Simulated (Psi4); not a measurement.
F2Zn (SMILES [F][Zn][F]), singlet, geometry from GFN2-xTB (such geometries of metal compounds can be far from the true shape).

Psi4 was given this input:
```
memory 2 GB

molecule {
0 1
  Zn    0.11178456    0.21961568    0.22606771
  F    -0.39394830    0.70092960   -1.31061117
  F     0.02133311   -1.43298187    0.55705213
}

set basis def2-tzvp
set scf_type pk
set puream true
set d_convergence 1e-8
set dft_radial_points 99
set dft_spherical_points 590

energy('cam-b3lyp')
print_variables()
```

### Question
What does this run give for the dipole moment, number of basis functions, nuclear repulsion energy, total energy?

### Answer

```
Quantity                          Result
-------------------------  -------------
dipole moment                     4.57 D
number of basis functions            110
nuclear repulsion energy     184.2580 Eh
total energy               -1979.2589 Eh
```
